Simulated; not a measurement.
`[SiH3]C#[C][GeH3]` + NH₃ → `NC#C[SiH3]` + GeH₄  (substitution at a C–Ge bond)

Program: an electronic-structure code. Geometries: PBE0-D4/def2-TZVP. ΔE: electronic, gas phase. CBS: MP2 limit from def2 TZ/QZ plus the TZ coupled-cluster correction, frozen cores. This one scheme is used for every species. DFT in def2-TZVPP. For Ge outer-core shells are correlated without core-valence functions, which leaves a few kJ/mol of doubt a bond. Scalar relativity is left out up to krypton. Each species was taken in one conformer, which may not be the lowest.

| species | B2PLYP energy (Eh) |
| --- | --- |
| `[SiH3]C#[C][GeH3]` | -2445.72779 |
| NH₃ | -56.53655 |
| `NC#C[SiH3]` | -423.22899 |
| GeH₄ | -2079.01202 |

**Question.** Work out ΔE.

**Answer.** ΔE = (-423.22899) + (-2079.01202) − (-2445.72779) − (-56.53655) = 0.02333 Eh = +61.3 kJ/mol. CCSD(T)/CBS gives +73.7 kJ/mol.

Largest T1 diagnostic among the species: 0.013.

From BLYP to BHLYP (50 % exact exchange), in def2-TZVPP and without D4, ΔE moves by +4.2 kJ/mol. At CCSD(T), def2-SVP lies −25.5 kJ/mol from the extrapolated value and def2-TZVPP −0.0 kJ/mol.

Wall-clock times of runs on species here (4 to 10 atoms): PBE0-D4/def2-TZVPP single point (4 runs), 0.46 to 2.8 s each; PBE0-D4/def2-TZVP vibrational analysis (4 runs), 7.5 s to 2 min each. They ran on 2 to 4 threads of various AMD EPYC and Arm Neoverse processors (where recorded). Some hosts were shared, so the times are rough. The program was a development build.
